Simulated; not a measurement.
Total energies of Cu(THT)(CN) (C₅H₈CuNS) from the program at PBE-D4/def2-TZVP, gas phase (1 Eh = 27.2114 eV = 2625.5 kJ/mol). The reference geometry is relaxed at PBE-D4/def2-SVP.

```xyz
16

Cu   -2.258   -0.630   -0.126
S    -0.244   -1.545   -0.263
C     0.548   -0.782    1.258
C     1.493    0.314    0.748
C     0.901    0.880   -0.549
C     0.558   -0.326   -1.418
H     1.066   -1.590    1.809
H    -0.268   -0.383    1.890
H     1.631    1.096    1.522
H     2.493   -0.121    0.539
H    -0.025    1.457   -0.333
H     1.608    1.559   -1.070
H    -0.152   -0.114   -2.239
H     1.462   -0.814   -1.837
C    -3.889    0.218   -0.006
N    -4.922    0.780    0.076
```

```tsv
state	geometry	energy (Eh)
charge 0 singlet	reference	-2288.23718
charge 1 doublet	reference	-2287.90913
charge 1 doublet	relaxed at PBE-D4/def2-SVP	-2287.91214
free Cu atom (doublet)	–	-1640.24447
free S atom (triplet)	–	-397.93833
free C atom (triplet)	–	-37.79597
free H atom (doublet)	–	-0.49962
free N atom (quartet)	–	-54.53214
```

Q: Work out the vertical ionisation energy to the doublet.

A: E(charge 1 doublet) − E(charge 0 singlet) = -2287.90913 − (-2288.23718) = 0.32805 Eh = 8.93 eV. For comparison, −ε of the highest occupied level is 5.82 eV at this level, 3.11 eV less.

Q: How much does the charge 1 doublet relax, and what is the adiabatic ionisation energy?

A: Relaxation: -2287.90913 − (-2287.91214) = 0.00301 Eh = 0.08 eV. Adiabatic ionisation energy: 0.32504 Eh = 8.84 eV, without zero-point energy. 

Q: What is the binding energy per atom against free atoms?

A: Atoms: 1 × (-1640.24447) + 1 × (-397.93833) + 5 × (-37.79597) + 8 × (-0.49962) + 1 × (-54.53214) = -2285.69175 Eh. Binding: -2285.69175 − (-2288.23718) = 2.54543 Eh = 69.26 eV, or 4.33 eV for each of 16 atoms (no zero-point energy, no counterpoise term).

Timing: 3 timed runs behind this (PBE-D4/def2-TZVP single point; inputs of 16 atoms) needed 4.6 to 13 s of wall time each, on 4 threads of Arm Neoverse V2. Launch command: `dft run in.yaml --threads 4 --pin off --events-out ev --progress --plain --max-ram 4787MiB`. The hosts were shared, and the program was a development build.
